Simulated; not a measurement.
Basis sets compared for mer-V(acnac)3 (C15H24N3O3V). Total charge 0; triplet. Geometry PBE-D4/def2-SVP. The program on 2 threads of AMD EPYC 7R13 on a shared host and a share (18 GiB) of an NVIDIA H100 80GB HBM3; times are rough, and most runs start from earlier orbitals.

```xyz
46

C     0.8513    2.4683    1.4388
C     0.6679    3.9675    1.4290
C     1.9380    1.8846    2.0954
C     2.1188    0.4694    2.2230
C     3.1706   -0.0315    3.1880
C    -1.0737    0.6190   -2.6098
C    -2.3227    0.7795   -3.4456
C     0.1972    0.8041   -3.1819
C     1.4169    0.6713   -2.4685
C     2.7216    0.8797   -3.2077
C    -1.0410   -2.8090   -0.0595
C    -0.8049   -4.1201   -0.7718
C    -2.2241   -2.5766    0.6374
C    -2.4854   -1.3810    1.3872
C    -3.7379   -1.3471    2.2342
N     1.3570   -0.3851    1.5641
N     1.4560    0.3489   -1.1772
N    -1.6637   -0.3553    1.3576
O    -0.0773    1.8036    0.8203
O    -1.2753    0.3107   -1.3734
O    -0.0536   -1.9641   -0.1458
V    -0.0404   -0.0262    0.1165
H     1.4617    4.4994    1.9857
H     0.6514    4.3302    0.3799
H    -0.3197    4.2250    1.8650
H     2.6379    2.5432    2.6276
H     4.0676    0.6192    3.1802
H     3.4828   -1.0674    2.9480
H     2.7763   -0.0254    4.2273
H     1.5403   -1.3709    1.7920
H    -2.1043    1.0324   -4.4999
H    -2.9142   -0.1589   -3.4109
H    -2.9643    1.5721   -3.0075
H     0.2522    1.0692   -4.2465
H     2.5681    1.3231   -4.2092
H     3.2489   -0.0894   -3.3408
H     3.3981    1.5438   -2.6304
H     2.4140    0.2957   -0.8069
H    -1.6437   -4.8303   -0.6494
H    -0.6469   -3.9268   -1.8536
H     0.1290   -4.5880   -0.3966
H    -2.9724   -3.3804    0.6740
H    -3.7278   -2.1598    2.9901
H    -4.6356   -1.5093    1.6022
H    -3.8520   -0.3782    2.7583
H    -1.9427    0.4210    1.9709
```

Single mean-field runs in def2-SVP, def2-TZVP are fitted with def2-universal-jkfit.

Binding counts from free atoms (C triplet, N quartet, O triplet, V quartet, H doublet) in the same basis, without a counterpoise term.

| level | functions | energy (Eh) | HOMO (eV) | LUMO (eV) | binding per atom (eV) | wall time |
| --- | --- | --- | --- | --- | --- | --- |
| PBE-D4/def2-SVP | 445 | -1918.0122 | -2.97 | -2.36 | – | 5.5 s |
| PBE0-D4/def2-SVP | 445 | -1918.0816 | -4.83 | -1.01 | 4.67 | 7 s |

Problem. Estimate the rows for PBE-D4/def2-TZVP (with forces), PBE0-D4/def2-TZVP.

Solution. 
| level | functions | energy (Eh) | HOMO (eV) | LUMO (eV) | binding per atom (eV) | wall time |
| --- | --- | --- | --- | --- | --- | --- |
| PBE-D4/def2-TZVP (with forces) | 840 | -1919.2005 | -3.11 | -2.50 | – | 12 s |
| PBE0-D4/def2-TZVP | 840 | -1919.2556 | -4.89 | -1.10 | – | 12 s |
